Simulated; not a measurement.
Initial-state core-level shifts of neutral bohrium when its valence configuration changes from [Rn] 5f14 6d5 7s2. All-electron calculation, scalar-relativistic Kohn-Sham, SCAN, spin-polarised, spherical densities, finite nucleus; open shells are filled with parallel spins first (spin-orbit coupling, left out, can overturn this in heavy ions); meta-GGA in the generalised Kohn-Sham scheme; Fermi nuclear charge, rms radius 5.97 fm (estimated from 0.836 A^(1/3) + 0.57 fm). Program: a radial shooting solver on a logarithmic mesh with Libxc functionals. Shifts are changes of the shell-averaged eigenvalues in eV (positive: less bound); the change of the density at the nucleus, which sets a Mossbauer isomer shift, is in e/bohr^3, on a base of 2.566e+07.

[
 {"valence": "5f14 6d5 7s1 7p1", "4f": "-1.750", "5p": "-1.760", "6s": "-1.705", "6p": "-1.644", "density at nucleus": "-720"},
 {"valence": "5f13 6d5 7s2 7p1", "4f": "-11.640", "5p": "-10.707", "6s": "-7.630", "6p": "-6.094", "density at nucleus": "+760"},
 {"valence": "5f14 6d7", "4f": "+2.272", "5p": "+2.235", "6s": "+2.350", "6p": "+2.095", "density at nucleus": "-1634"},
 {"valence": "5f13 6d4 7s2 7p2", "4f": "-15.507", "5p": "-14.525", "6s": "-11.374", "6p": "-9.656", "density at nucleus": "+1067"},
 {"valence": "5f14 6d5 7s1.5 7p0.5", "4f": "-0.947", "5p": "-0.952", "6s": "-0.920", "6p": "-0.890", "density at nucleus": "-353"},
 {"valence": "5f14 6d5.5 7s1.5", "4f": "+0.646", "5p": "+0.638", "6s": "+0.685", "6p": "+0.617", "density at nucleus": "-414"},
 {"valence": "5f14 6d4 7s2 7p1", "4f": "-3.596", "5p": "-3.570", "6s": "-3.554", "6p": "-3.424", "density at nucleus": "+241"},
 {"valence": "5f12 6d7 7s2", "4f": "-16.283", "5p": "-14.359", "6s": "-8.169", "6p": "-5.337", "density at nucleus": "+1190"},
 {"valence": "5f14 6d6 7s1", "4f": "+1.264", "5p": "+1.248", "6s": "+1.331", "6p": "+1.208", "density at nucleus": "-827"}
]

Time and hardware: 10 timed runs behind this took 0.31 to 1.4 s of wall time each (median 0.45 s), on one thread (processor not recorded).
